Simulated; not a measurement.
Relaxation of Si(Me)(OMe)3 (intended: SMILES CO[Si](C)(OC)OC; torsions set: C1-O2-Si3-C4 = 120 deg, C4-Si3-O5-C6 = -60 deg; pre-relaxed with GFN2-xTB). Method: B3LYP (VWN5)/def2-SVP, restricted.

Input:
```yaml
crystal:
  periodic: [false, false, false]
  atoms:
    - { symbol: C, position_ang: [0.235679, -2.343004, 1.356491] }
    - { symbol: O, position_ang: [-0.073206, -1.708186, 0.142851] }
    - { symbol: Si, position_ang: [-0.249055, -0.119781, -0.144529] }
    - { symbol: C, position_ang: [-1.060703, -0.061949, -1.857418] }
    - { symbol: O, position_ang: [1.145124, 0.74218, -0.092589] }
    - { symbol: C, position_ang: [2.271092, 0.598961, -0.914429] }
    - { symbol: O, position_ang: [-1.132488, 0.492874, 1.07329] }
    - { symbol: C, position_ang: [-1.459421, 1.835222, 1.310453] }
    - { symbol: H, position_ang: [0.140589, -3.417896, 1.19855] }
    - { symbol: H, position_ang: [1.256723, -2.10837, 1.66638] }
    - { symbol: H, position_ang: [-0.451895, -2.023359, 2.140171] }
    - { symbol: H, position_ang: [-0.521947, -0.673357, -2.573542] }
    - { symbol: H, position_ang: [-1.079891, 0.954607, -2.239755] }
    - { symbol: H, position_ang: [-2.083074, -0.422462, -1.827363] }
    - { symbol: H, position_ang: [2.595292, -0.443062, -0.957221] }
    - { symbol: H, position_ang: [3.069408, 1.211467, -0.493357] }
    - { symbol: H, position_ang: [2.050715, 0.938316, -1.92922] }
    - { symbol: H, position_ang: [-0.570271, 2.464813, 1.260452] }
    - { symbol: H, position_ang: [-1.897203, 1.896908, 2.307359] }
    - { symbol: H, position_ang: [-2.185585, 2.185883, 0.573517] }
basis:
  gaussian: { orbitals: def2-SVP }
hamiltonian:
  xc: b3lyp5
magnetization:
  spin_polarized: false
relax:
  f_tol: 0.004
  max_steps: 150
  escape_saddle: false
```

Output:

```
[...]
these checks for a lower state are left out or cut short: starts, cluster_reference, orbital_swaps, neighbouring_geometries, increment
integrals: 0.22 GiB planned
1906 factors; integrals over basis functions are off by at most 4.1e-4 eV
mean field: 1.33 GiB planned
mean field -18348.48117309 eV, -674.2942460637 hartree, gradient 8.2e-5 eV, S^2 0.000000; 0 other end points of the search recorded, 0 dependent functions left out
the calculation of the forces begins
reference -18348.48147575 eV, -674.2942571864 hartree; 37, 37 occupied and 139, 139 virtual orbitals, 1906 factors
relax step   7: F+E_penalty+E_count = -18348.48117309 eV  Δ(F+E_penalty+E_count) = -4.764e-4 eV  max|allowed force component| = 9.042e-2 eV/Å  Δτ_max = 0.0742 Å  (25 SCF iters, accepted)
these checks for a lower state are left out or cut short: starts, cluster_reference, orbital_swaps, neighbouring_geometries, increment
integrals: 0.22 GiB planned
1906 factors; integrals over basis functions are off by at most 4.1e-4 eV
mean field: 1.33 GiB planned
mean field -18348.48150080 eV, -674.2942581069 hartree, gradient 8.0e-5 eV, S^2 0.000000; 0 other end points of the search recorded, 0 dependent functions left out
the calculation of the forces begins
reference -18348.48180345 eV, -674.2942692293 hartree; 37, 37 occupied and 139, 139 virtual orbitals, 1906 factors
relax step   8: F+E_penalty+E_count = -18348.48150080 eV  Δ(F+E_penalty+E_count) = -3.277e-4 eV  max|allowed force component| = 3.293e-2 eV/Å  Δτ_max = 0.0152 Å  (26 SCF iters, accepted)
these checks for a lower state are left out or cut short: starts, cluster_reference, orbital_swaps, neighbouring_geometries, increment
integrals: 0.22 GiB planned
1906 factors; integrals over basis functions are off by at most 4.1e-4 eV
mean field: 1.33 GiB planned
mean field -18348.48162373 eV, -674.2942626245 hartree, gradient 6.2e-6 eV, S^2 0.000000; 0 other end points of the search recorded, 0 dependent functions left out
the calculation of the forces begins
reference -18348.48192618 eV, -674.2942737393 hartree; 37, 37 occupied and 139, 139 virtual orbitals, 1906 factors
relax step   9: F+E_penalty+E_count = -18348.48162373 eV  Δ(F+E_penalty+E_count) = -1.229e-4 eV  max|allowed force component| = 1.907e-2 eV/Å  Δτ_max = 0.0143 Å  (23 SCF iters, accepted)
these checks for a lower state are left out or cut short: starts, cluster_reference, orbital_swaps, neighbouring_geometries, increment
integrals: 0.22 GiB planned
1906 factors; integrals over basis functions are off by at most 4.1e-4 eV
mean field: 1.33 GiB planned
mean field -18348.48167968 eV, -674.2942646807 hartree, gradient 8.1e-5 eV, S^2 0.000000; 0 other end points of the search recorded, 0 dependent functions left out
the calculation of the forces begins
reference -18348.48198196 eV, -674.2942757892 hartree; 37, 37 occupied and 139, 139 virtual orbitals, 1906 factors
relax step  10: F+E_penalty+E_count = -18348.48167968 eV  Δ(F+E_penalty+E_count) = -5.595e-5 eV  max|allowed force component| = 5.984e-3 eV/Å  Δτ_max = 0.0160 Å  (26 SCF iters, accepted)
these checks for a lower state are left out or cut short: starts, cluster_reference, orbital_swaps, neighbouring_geometries, increment
integrals: 0.22 GiB planned
1906 factors; integrals over basis functions are off by at most 4.1e-4 eV
mean field: 1.33 GiB planned
mean field evaluation 64: about -18348.4549 eV, gradient 4.2e-1 eV
mean field -18348.48169830 eV, -674.2942653651 hartree, gradient 1.6e-5 eV, S^2 0.000000; 0 other end points of the search recorded, 0 dependent functions left out
the calculation of the forces begins
reference -18348.48200050 eV, -674.2942764705 hartree; 37, 37 occupied and 139, 139 virtual orbitals, 1906 factors
relax step  11: F+E_penalty+E_count = -18348.48169830 eV  Δ(F+E_penalty+E_count) = -1.862e-5 eV  max|allowed force component| = 4.141e-3 eV/Å  Δτ_max = 0.0096 Å  (22 SCF iters, accepted)
these checks for a lower state are left out or cut short: starts, cluster_reference, orbital_swaps, neighbouring_geometries, increment
integrals: 0.22 GiB planned
1906 factors; integrals over basis functions are off by at most 4.1e-4 eV
mean field: 1.33 GiB planned
mean field -18348.48171301 eV, -674.2942659054 hartree, gradient 8.4e-6 eV, S^2 0.000000; 0 other end points of the search recorded, 0 dependent functions left out
the calculation of the forces begins
reference -18348.48201520 eV, -674.2942770107 hartree; 37, 37 occupied and 139, 139 virtual orbitals, 1906 factors
relax step  12: F+E_penalty+E_count = -18348.48171301 eV  Δ(F+E_penalty+E_count) = -1.470e-5 eV  max|allowed force component| = 2.423e-3 eV/Å  Δτ_max = 0.0084 Å  (22 SCF iters, accepted)
these checks for a lower state are left out or cut short: starts, cluster_reference, orbital_swaps, neighbouring_geometries, increment
integrals: 0.22 GiB planned
1906 factors; integrals over basis functions are off by at most 4.1e-4 eV
mean field: 1.33 GiB planned
mean field -18348.48172405 eV, -674.2942663111 hartree, gradient 9.7e-6 eV, S^2 0.000000; 0 other end points of the search recorded, 0 dependent functions left out
the calculation of the forces begins
reference -18348.48202626 eV, -674.2942774174 hartree; 37, 37 occupied and 139, 139 virtual orbitals, 1906 factors
relax step  13: F+E_penalty+E_count = -18348.48172405 eV  Δ(F+E_penalty+E_count) = -1.104e-5 eV  max|allowed force component| = 2.609e-3 eV/Å  Δτ_max = 0.0092 Å  (22 SCF iters, accepted)
these checks for a lower state are left out or cut short: starts, cluster_reference, orbital_swaps, neighbouring_geometries, increment
integrals: 0.22 GiB planned
1906 factors; integrals over basis functions are off by at most 4.1e-4 eV
mean field: 1.33 GiB planned
mean field -18348.48172762 eV, -674.2942664425 hartree, gradient 2.0e-5 eV, S^2 0.000000; 0 other end points of the search recorded, 0 dependent functions left out
the calculation of the forces begins
reference -18348.48202987 eV, -674.2942775498 hartree; 37, 37 occupied and 139, 139 virtual orbitals, 1906 factors
relax step  14: F+E_penalty+E_count = -18348.48172762 eV  Δ(F+E_penalty+E_count) = -3.575e-6 eV  max|allowed force component| = 2.204e-3 eV/Å  Δτ_max = 0.0055 Å  (21 SCF iters, accepted)
integrals: 0.22 GiB planned
1906 factors; integrals over basis functions are off by at most 4.1e-4 eV
mean field: 1.33 GiB planned
mean field evaluation 96: about -18348.4812 eV, gradient 5.0e-1 eV
mean field -18348.48172762 eV, -674.2942664425 hartree, gradient 2.0e-5 eV, S^2 0.000000; 1 other end points of the search recorded, 0 dependent functions left out
the calculation of the forces begins
reference -18348.48202987 eV, -674.2942775498 hartree; 37, 37 occupied and 139, 139 virtual orbitals, 1906 factors
Total energy: -18348.48202987 eV, -674.2942775498 hartree
Atom 0 at     0.229794    -2.289028     1.382761 Å, force     0.000015    -0.000095     0.000327 eV/Å
Atom 1 at    -0.091549    -1.753585     0.116201 Å, force     0.000744    -0.000857     0.001038 eV/Å
Atom 2 at    -0.323446    -0.151981    -0.231452 Å, force     0.000856    -0.001168    -0.001107 eV/Å
Atom 3 at    -1.052901    -0.077923    -1.943433 Å, force     0.000068     0.000600    -0.000373 eV/Å
Atom 4 at     1.089505     0.725468    -0.114685 Å, force    -0.000569     0.000764     0.000356 eV/Å
Atom 5 at     2.240297     0.589838    -0.913478 Å, force     0.000380    -0.000357    -0.000657 eV/Å
Atom 6 at    -1.309262     0.472843     0.942384 Å, force    -0.002204     0.001552     0.000450 eV/Å
Atom 7 at    -1.423750     1.808760     1.374845 Å, force     0.001387     0.000289     0.001432 eV/Å
Atom 8 at     0.169814    -3.388032     1.326870 Å, force    -0.000178     0.000679    -0.000199 eV/Å
Atom 9 at     1.254948    -2.015616     1.694691 Å, force    -0.000048    -0.000140    -0.000560 eV/Å
Atom 10 at    -0.470449    -1.938224     2.161230 Å, force    -0.000029    -0.000163    -0.000229 eV/Å
Atom 11 at    -0.400041    -0.574451    -2.679698 Å, force     0.000029    -0.000123     0.000490 eV/Å
Atom 12 at    -1.200470     0.965387    -2.266805 Å, force    -0.000484     0.000588    -0.000681 eV/Å
Atom 13 at    -2.029875    -0.586419    -1.965650 Å, force     0.000355     0.000059     0.000324 eV/Å
Atom 14 at     2.638501    -0.442037    -0.897692 Å, force    -0.000038     0.000078     0.000292 eV/Å
Atom 15 at     3.024100     1.262498    -0.528202 Å, force    -0.000175    -0.000179     0.000216 eV/Å
Atom 16 at     2.049706     0.864353    -1.968883 Å, force    -0.000125     0.000142     0.000019 eV/Å
Atom 17 at    -0.442089     2.312093     1.419400 Å, force    -0.000307    -0.000222    -0.000666 eV/Å
Atom 18 at    -1.868898     1.820357     2.383502 Å, force    -0.000173     0.000138     0.000193 eV/Å
Atom 19 at    -2.084053     2.395504     0.708189 Å, force     0.000496    -0.001584    -0.000666 eV/Å
Dipole moment:     0.170697     0.153614    -0.074791 e Å
```

Vibrations at the relaxed geometry, end of the output:

```
Atom 14 at     2.638501    -0.442037    -0.897692 Å, force    -0.000090     0.000125     0.000176 eV/Å
Atom 15 at     3.024100     1.262498    -0.528202 Å, force    -0.000162    -0.000161     0.000214 eV/Å
Atom 16 at     2.049706     0.864352    -1.968883 Å, force    -0.000274     0.000109     0.000125 eV/Å
Atom 17 at    -0.442089     2.312093     1.419400 Å, force    -0.000287    -0.000249    -0.000825 eV/Å
Atom 18 at    -1.868898     1.820357     2.383502 Å, force    -0.000166     0.000147     0.000170 eV/Å
Atom 19 at    -2.084053     2.395503     0.708189 Å, force     0.000483    -0.001580    -0.000602 eV/Å
Dipole moment:     0.170698     0.153608    -0.074795 e Å
Vibrations: 43.82 51.80 64.17 77.17 81.36 86.27 116.18 125.93 147.62 183.50 218.63 246.29 342.66 376.15 405.27 610.97 737.29 746.83 793.67 850.57 868.47 1146.16 1151.74 1163.79 1176.53 1177.24 1179.55 1207.54 1210.72 1218.45 1282.18 1429.79 1432.27 1466.81 1470.02 1474.03 1475.14 1477.03 1478.35 1479.12 1481.52 1481.95 2983.22 2991.23 2996.01 3033.46 3048.98 3065.14 3068.97 3090.69 3094.62 3098.92 3120.96 3127.64 cm⁻¹, zero-point energy 4.460603 eV
```

Outcome: the intended bonds are there; minimum. Bonds are judged by distance (1.2 times the sum of covalent radii, 1.32 for bridging hydrogen, 1.5 where pieces are held stiffly; atoms across a flat four-ring of two O, N, S or halogen bridges, and doubly bridged s-block atoms, are not joined).
